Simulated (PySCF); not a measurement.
## How the electrostatic solvation energy scales with the dielectric constant

System: C₂HBN₂O₂ (SMILES O=C=NBN=C=O), singlet, geometry from GFN2-xTB. Level: M062X/6-31G in PySCF. Sums are taken with unrounded values, so a last digit can differ.

IEF-PCM at a fixed geometry gives E(solvent) - E(gas) = -4.67 kcal/mol in water (ε = 78.3553). Other solvents: dimethylsulfoxide (ε = 46.826), n-hexane (ε = 1.8819).

Problem. Estimate the other solvents by scaling with f(ε) = (ε - 1)/(2ε + 1) (Onsager, for a dipole).

Solution. f = 0.4905 for water; each estimate is -4.67 × f(ε)/0.4905.
| solvent | f(ε) | estimate (kcal/mol) | IEF-PCM run (kcal/mol) |
|---|---|---|---|
| dimethylsulfoxide | 0.4842 | -4.61 | -4.60 |
| n-hexane | 0.1851 | -1.76 | -1.62 |
The scaling leaves out higher multipoles, the cavity's shape and the solute's polarisation. Cavity and dispersion terms are in neither column.
